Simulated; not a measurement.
The numbers below are computed, except where a source is named.
Q: Species: the thorium ion Th84+. Configuration: [He] 2s2 2p2 (the NIST ground configuration). Code: a radial shooting solver on a logarithmic mesh with Libxc functionals. Model: non-relativistic Kohn-Sham, LB94 model potential, spin-polarised, spherical densities, point nucleus; open shells are filled with parallel spins first (spin-orbit coupling, left out, can overturn this in heavy ions); relativity is left out, which matters for an element this heavy. Some entries of the table are withheld. Estimate them.

orbital,occ.,eigenvalue (eV),r(max) (bohr)
1s down,1,-106319.5,0.01115
1s up,1,-106300.4,0.01115
2s up,1,-25520.98,0.05929
2s down,1,-25430.74,0.05934
2p up,2,(1),0.04563
2p down,0,(2),0.04559
3s up,0,-11181.17,0.1499
3s down,0,-11155.12,0.1501
3p up,0,-11095.21,0.1385
3p down,0,-11071.23,0.1387

A: 
(1) 2p up eigenvalue (eV): -25248.32
(2) 2p down eigenvalue (eV): -25162.50

Run time: the run behind this took 0.07 s on one thread (processor not recorded).
